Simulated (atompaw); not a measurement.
# Scattering properties, PAW (atompaw) potential for Ni (Z = 28)

nickel, PAW, made with atompaw 4.2.0.5 (PBE, scalar-relativistic). Core [Ne], reference 3s2 3p6 3d8.5 4s1.5 4p0. Waves: 3s (bound): rc 1.25 bohr; 4s (bound): rc 1.85 bohr; 3p (bound): rc 0.95 bohr; 4p (bound, empty): rc 1.85 bohr; 3d (bound): rc 1.85 bohr; 3d channel at 0.4 Ry: rc 1.85 bohr. Local part: bessel scheme, radius 1.70 bohr. Core correction: smooth core density matched at 1.30 bohr. Augmentation charge: besselshape compensation charge, radius 1.85 bohr; PAW radius 1.85 bohr; waves and projectors: custom polynom vanderbiltortho.

The phase is arctan(r·u′/u) with u = r·R(r), unwrapped; energies in Ry, scanned from -10 to 5 Ry. A pole is an energy at which the radial function vanishes at the test radius. The pseudo phase is shifted by a multiple of π to meet the all-electron one at the reference energy, and phase errors are pseudo minus all-electron; the curves can meet again beyond the range given. Levels narrower than the energy grid can be missing from the lists of poles.

Question: For each channel, where are the poles, and over which energies does the pseudopotential scatter like the atom?

Answer:

```tsv
channel	radius (bohr)	reference energy (Ry)	poles, all-electron	poles, pseudo	unbroken range about the reference energy with phases within 0.05 rad	phase error 1 Ry above the reference energy (rad)
s	1.86	-0.37	-7.90	-7.90	the whole range	-0.001
p	1.86	-0.07	-4.93	-4.93	the whole range	-0.002
d	1.86	-0.48	-0.04	-0.04	below 3.0	+0.000
```

Phases in the d channel:

```
E (Ry)  all-electron  pseudo
-10.00         1.404   1.406
 -9.76         1.402   1.404
 -9.52         1.400   1.402
 -9.28         1.398   1.400
 -9.04         1.396   1.398
 -8.80         1.393   1.395
 -8.56         1.391   1.393
 -8.32         1.389   1.391
 -8.08         1.386   1.388
 -7.84         1.383   1.385
 -7.60         1.380   1.382
 -7.36         1.377   1.379
 -7.12         1.374   1.376
 -6.88         1.371   1.373
 -6.64         1.368   1.370
 -6.40         1.364   1.366
 -6.16         1.360   1.362
 -5.92         1.356   1.358
 -5.68         1.352   1.354
 -5.44         1.347   1.349
 -5.20         1.342   1.344
 -4.96         1.337   1.339
 -4.72         1.331   1.333
 -4.48         1.325   1.326
 -4.24         1.318   1.319
 -4.00         1.310   1.312
 -3.76         1.302   1.304
 -3.52         1.292   1.294
 -3.28         1.282   1.284
 -3.04         1.270   1.272
 -2.80         1.256   1.257
 -2.56         1.239   1.241
 -2.32         1.219   1.220
 -2.08         1.194   1.195
 -1.84         1.160   1.161
 -1.60         1.113   1.114
 -1.36         1.039   1.040
 -1.12         0.904   0.905
 -0.88         0.584   0.585
 -0.64        -0.333  -0.333
 -0.40        -1.196  -1.196
 -0.16        -1.495  -1.494
  0.08        -1.627  -1.627
  0.32        -1.706  -1.706
  0.56        -1.761  -1.761
  0.80        -1.807  -1.807
  1.04        -1.848  -1.847
  1.28        -1.888  -1.887
  1.52        -1.929  -1.927
  1.76        -1.973  -1.970
  2.00        -2.024  -2.019
  2.24        -2.084  -2.075
  2.48        -2.157  -2.142
  2.72        -2.248  -2.224
  2.96        -2.367  -2.327
  3.20        -2.524  -2.458
  3.44        -2.731  -2.626
  3.68        -2.992  -2.837
  3.92        -3.286  -3.085
  4.16        -3.571  -3.346
  4.40        -3.809  -3.590
  4.64        -3.993  -3.794
  4.88        -4.131  -3.956
```

The atompaw run behind this took 5.2 s of wall time on one thread (processor not recorded).
